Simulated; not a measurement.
def2 core potentials replace the inner electrons of Sn.

**football cage [(HSn)11(methylSn)O14(OH)6]2+, six-coordinate site (charge 2, multiplicity 1)**

All values below come from an electronic-structure code with PBE0-D3(BJ)/def2-SVP // PBE-D3(BJ)/def2-SVP.

HOMO: -13.21 eV
LUMO: -7.45 eV
HOMO–LUMO gap: 5.76 eV
vertical electron affinity (Delta-SCF): 6.42 eV
total energy: -4123.8966 Ha

```xyz
53

Sn     3.0181    -0.0106    -0.4680
Sn     1.4038     2.8180    -0.0434
Sn    -1.8587     2.8251    -0.4699
Sn    -3.4969     0.0082    -0.0220
Sn    -1.8754    -2.8209    -0.4515
Sn     1.3873    -2.8275    -0.0203
O      2.3559     1.3281     1.0542
O     -0.3656     2.9050     1.0542
O     -2.6624     1.5784     1.0631
O     -2.6734    -1.5599     1.0743
O     -0.3853    -2.8975     1.0730
O      2.3476    -1.3318     1.0618
Sn     1.7570     0.0025     2.6625
Sn    -1.2019     1.7148     2.6437
Sn    -1.2121    -1.6945     2.6555
O     -0.2154     0.0042     1.8429
O      0.6999     1.6258     3.6432
O     -2.0779     0.0171     3.6453
O      0.7058    -1.6340     3.6250
O      2.2038     1.5597    -1.5716
O     -0.0895     2.8922    -1.5681
O     -2.8206     1.3281    -1.5570
O     -2.8284    -1.3250    -1.5479
O     -0.1050    -2.9049    -1.5470
O      2.1950    -1.5851    -1.5596
Sn     0.7444     1.6911    -3.1486
Sn    -2.2155    -0.0060    -3.1356
Sn     0.7354    -1.7204    -3.1353
O     -0.2441    -0.0085    -2.3260
O     -1.1753     1.6020    -4.1268
O     -1.1852    -1.6288    -4.1124
O      1.6090    -0.0204    -4.1351
H      4.7217    -0.0150    -0.6142
H      2.2545     4.2954     0.0809
H     -2.7078     4.3012    -0.6119
H     -5.1994     0.0150     0.1254
H     -2.7336    -4.2926    -0.5851
H      2.2309    -4.3078     0.1150
H     -1.9245     2.9560     3.5847
H     -1.9427    -2.9199     3.6108
H      1.0581     2.2866     4.2660
H     -2.8398     0.0231     4.2561
H      0.9989    -2.1828     4.3768
H      1.4568     2.9192    -4.1129
H     -3.6408    -0.0050    -4.0917
H      1.4407    -2.9581    -4.0927
H     -1.5278     2.2121    -4.8028
H     -1.5376    -2.2355    -4.7914
H      2.3364    -0.0247    -4.7865
C      3.5501     0.0022     3.8397
H      4.1045    -0.9280     3.6180
H      3.2781     0.0484     4.9104
H      4.1489     0.8860     3.5524
```
Charge +2, spin multiplicity 1.
